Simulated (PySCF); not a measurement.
Isomers of C2H10N2Si, mass 90.061 u with the commonest isotopes. Method: PySCF, PBE0-D3(BJ)/def2-SVP geometry optimisation, gas phase. One conformer each, none proved a minimum here; rigid rotors.

Question: Order these by radius of gyration √(Σ m r²/M), largest first.
A. `[CH3:1][CH2:2][NH:3][SiH2:4][NH2:5]` with C1–C2–N3–Si4 -92°, C2–N3–Si4–N5 -151°, N3–Si4–N5–H -151° and 61°
B. `[CH3:1][N:2]([CH3:3])[SiH2:4][NH2:5]` with C1–N2–Si4–N5 148°, N2–Si4–N5–H -63° and 144°
C. `[CH3:1][Si:2]([CH3:3])([NH2:4])[NH2:5]` with C1–Si2–N4–H -82° and 61°, C1–Si2–N5–H 179° and 36°

Answer: A (1.903 Å), B (1.683 Å), C (1.599 Å).

Question: Order these by rotational constant B, smallest first.
A. `[CH3:1][CH2:2][NH:3][SiH2:4][NH2:5]` with C1–C2–N3–Si4 -92°, C2–N3–Si4–N5 -151°, N3–Si4–N5–H -151° and 61°
B. `[CH3:1][Si:2]([CH3:3])([NH2:4])[NH2:5]` with C1–Si2–N4–H -82° and 61°, C1–Si2–N5–H 179° and 36°
C. `[CH3:1][NH:2][SiH2:3][NH:4][CH3:5]` with C1–N2–Si3–N4 147°, N2–Si3–N4–C5 145°
D. `[CH3:1][N:2]([CH3:3])[SiH2:4][NH2:5]` with C1–N2–Si4–N5 148°, N2–Si4–N5–H -63° and 144°

Answer: C (1662 MHz), A (1698 MHz), D (2653 MHz), B (3358 MHz).

Question: Order these by out-of-plane moment Σ m c² = (Ia + Ib − Ic)/2, largest first.
A. `[CH3:1][Si:2]([CH3:3])([NH2:4])[NH2:5]` with C1–Si2–N4–H -82° and 61°, C1–Si2–N5–H 179° and 36°
B. `[CH3:1][CH2:2][NH:3][SiH2:4][NH2:5]` with C1–C2–N3–Si4 -92°, C2–N3–Si4–N5 -151°, N3–Si4–N5–H -151° and 61°
C. `[CH3:1][N:2]([CH3:3])[SiH2:4][NH2:5]` with C1–N2–Si4–N5 148°, N2–Si4–N5–H -63° and 144°
D. `[CH3:1][NH:2][SiH2:3][NH:4][CH3:5]` with C1–N2–Si3–N4 147°, N2–Si3–N4–C5 145°

Answer: A (65.52 u·Å²), C (14.30 u·Å²), B (13.67 u·Å²), D (9.87 u·Å²).

| SMILES | point group | Ia (u·Å²) | Ib (u·Å²) | Ic (u·Å²) | κ | μa (D) | μb (D) | μc (D) |
| --- | --- | --- | --- | --- | --- | --- | --- | --- |
| CCN[SiH2]N | C1 | 42.33 | 297.55 | 312.54 | -0.98 | 0.43 | 0.94 | 0.21 |
| C[Si](C)(N)N | C2 | 145.26 | 150.50 | 164.73 | 0.41 | 0.03 | 0.01 | 0.01 |
| CN(C)[SiH2]N | C1 | 78.80 | 190.51 | 240.70 | -0.74 | 0.49 | 0.63 | 0.70 |
| CN[SiH2]NC | C2 | 35.53 | 304.13 | 319.91 | -0.99 | 0.00 | 1.33 | 0.00 |

Run times: 4 timed runs behind this (PBE0-D3(BJ)/def2-SVP geometry optimisation; inputs of 15 atoms) took 42 to 70 s of wall time each, on one thread of various Arm Neoverse and Intel Xeon processors (where recorded). Some hosts were shared with other jobs, which can slow a run.
